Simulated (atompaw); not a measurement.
**Ta (Z = 73) PAW (atompaw): all-electron and pseudo phase curves**

atompaw 4.2.0.5 input, output lines left out:

```
Ta 73
GGA-PBE scalarrelativistic loggrid 2001 logderivrange -7 5 301
6 6 5 4 0 0
6 1 0
5 2 3
0 0 0
c
c
c
c
v
v
c
c
c
v
v
c
c
v
c
2
2.50 2.10 1.95 1.40
n
n
y
3.35
n
custom rrkj gramschmidtortho sinc
bessel
1.55
2.15
1.95
1.90
2.50
2.50
```

The phase is arctan(r·u′/u) with u = r·R(r), unwrapped; energies in Ry, scanned from -7 to 5 Ry. A pole is an energy at which the radial function vanishes at the test radius. The pseudo phase is shifted by a multiple of π to meet the all-electron one at the reference energy, and phase errors are pseudo minus all-electron; the curves can meet again beyond the range given. Levels narrower than the energy grid can be missing from the lists of poles.

| channel | radius (bohr) | reference energy (Ry) | poles, all-electron | poles, pseudo | unbroken range about the reference energy with phases within 0.05 rad | phase error 1 Ry above the reference energy (rad) |
| --- | --- | --- | --- | --- | --- | --- |
| s | 2.51 | -0.40 | -5.32, 2.98 | -5.32, 3.00 | the whole range | +0.001 |
| p | 2.51 | -0.10 | -2.73, 4.83 | -2.73, 4.76 | the whole range | -0.001 |
| d | 2.51 | -0.26 | 0.60 | 0.61 | the whole range | +0.004 |

Phases in the s channel:

```
E (Ry)  all-electron  pseudo
 -7.00         1.399   1.399
 -6.76         1.393   1.393
 -6.52         1.387   1.387
 -6.28         1.379   1.379
 -6.04         1.368   1.369
 -5.80         1.349   1.349
 -5.56         1.280   1.281
 -5.32        -1.577  -1.577
 -5.08        -1.718  -1.718
 -4.84        -1.745  -1.745
 -4.60        -1.760  -1.760
 -4.36        -1.772  -1.772
 -4.12        -1.783  -1.783
 -3.88        -1.794  -1.794
 -3.64        -1.805  -1.805
 -3.40        -1.817  -1.817
 -3.16        -1.831  -1.831
 -2.92        -1.847  -1.847
 -2.68        -1.865  -1.865
 -2.44        -1.886  -1.886
 -2.20        -1.911  -1.911
 -1.96        -1.942  -1.942
 -1.72        -1.981  -1.981
 -1.48        -2.031  -2.031
 -1.24        -2.099  -2.099
 -1.00        -2.195  -2.195
 -0.76        -2.338  -2.338
 -0.52        -2.563  -2.564
 -0.28        -2.915  -2.915
 -0.04        -3.377  -3.377
  0.20        -3.797  -3.797
  0.44        -4.083  -4.083
  0.68        -4.264  -4.263
  0.92        -4.382  -4.381
  1.16        -4.464  -4.463
  1.40        -4.523  -4.523
  1.64        -4.569  -4.568
  1.88        -4.605  -4.604
  2.12        -4.635  -4.634
  2.36        -4.660  -4.659
  2.60        -4.682  -4.681
  2.84        -4.702  -4.700
  3.08        -4.719  -4.718
  3.32        -4.736  -4.734
  3.56        -4.751  -4.750
  3.80        -4.766  -4.765
  4.04        -4.781  -4.779
  4.28        -4.796  -4.794
  4.52        -4.812  -4.809
  4.76        -4.828  -4.825
  5.00        -4.846  -4.842
```

The atompaw run behind this took 9.9 s of wall time on one thread (processor not recorded).
